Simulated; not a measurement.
All-electron atom: Eu VII in [Xe] 4f2 5d1 (not the ground configuration).

All-electron calculation, scalar-relativistic Kohn-Sham, BLYP, spin-polarised, spherical densities, finite nucleus; open shells are filled with parallel spins first (spin-orbit coupling, left out, can overturn this in heavy ions); Fermi nuclear charge, rms radius 5.1115 fm. Program: a radial shooting solver on a logarithmic mesh with Libxc functionals.

Energy parts (hartree):
part                       energy
total                 -10834.2381
kinetic                11607.6411
electron-nucleus      -26174.9803
Hartree                 3971.4906
exchange-correlation    -238.3896

Orbitals (lengths in bohr, moments of r in powers of bohr; <r^-3> diverges for s and p1/2; r(90%) holds 90 % of the orbital's charge):
| orbital | occ. | eigenvalue (hartree) | <r^2> | <r> | <r^-3> | r(90%) |
|---|---|---|---|---|---|---|
| 1s down | 1 | -1781.588 | 0.0006793 | 0.02232 | - | 0.0403 |
| 1s up | 1 | -1781.588 | 0.0006793 | 0.02232 | - | 0.0403 |
| 2s up | 1 | -296.1293 | 0.01069 | 0.09514 | - | 0.147 |
| 2s down | 1 | -296.1253 | 0.01069 | 0.09514 | - | 0.147 |
| 2p up | 3 | -264.3146 | 0.008595 | 0.08391 | 10780 | 0.137 |
| 2p down | 3 | -264.3116 | 0.008595 | 0.08391 | 10780 | 0.137 |
| 3s up | 1 | -68.68433 | 0.07123 | 0.2497 | - | 0.366 |
| 3s down | 1 | -68.64679 | 0.07118 | 0.2496 | - | 0.366 |
| 3p up | 3 | -58.78395 | 0.07136 | 0.2482 | 2242 | 0.371 |
| 3p down | 3 | -58.74648 | 0.07130 | 0.2481 | 2245 | 0.371 |
| 3d up | 5 | -45.52293 | 0.06012 | 0.2262 | 303.1 | 0.352 |
| 3d down | 5 | -45.49273 | 0.06005 | 0.2260 | 303.4 | 0.352 |
| 4s up | 1 | -16.99344 | 0.3524 | 0.5592 | - | 0.801 |
| 4s down | 1 | -16.90742 | 0.3526 | 0.5593 | - | 0.801 |
| 4p up | 3 | -13.68495 | 0.3936 | 0.5888 | 518.5 | 0.853 |
| 4p down | 3 | -13.60076 | 0.3939 | 0.5891 | 517.6 | 0.853 |
| 4d up | 5 | -9.06757 | 0.4595 | 0.6310 | 60.28 | 0.941 |
| 4d down | 5 | -8.98536 | 0.4603 | 0.6315 | 60.13 | 0.942 |
| 5s up | 1 | -4.77802 | 1.695 | 1.232 | - | 1.74 |
| 5s down | 1 | -4.72161 | 1.701 | 1.235 | - | 1.75 |
| 4f up | 2 | -3.99999 | 0.6255 | 0.7205 | 9.825 | 1.15 |
| 4f down | 0 | -3.91945 | 0.6305 | 0.7230 | 9.785 | 1.16 |
| 5p up | 3 | -3.81392 | 2.088 | 1.366 | 101.9 | 1.95 |
| 5p down | 3 | -3.76065 | 2.100 | 1.369 | 101.3 | 1.95 |
| 5d up | 1 | -2.53069 | 3.129 | 1.666 | 9.392 | 2.41 |
| 5d down | 0 | -2.48450 | 3.176 | 1.677 | 9.251 | 2.44 |

The highest occupied level is 5d up at -68.864 eV. The configuration is held as typed, so some empty levels lie below it. The spin density at the nucleus is -2.697 e/bohr^3 (1s -0.021, 2s -0.693, 3s -5.779, 4s 2.011, 5s 1.786). The electron density at the nucleus is 6.062e+05 e/bohr^3 (large components only). Summed over all electrons, <r^2> = 29.25 bohr^2, which gives a Langevin (diamagnetic) susceptibility term of -23.2 x 10^-6 cm^3/mol.

The run behind this needed 0.33 s on one thread (processor not recorded).
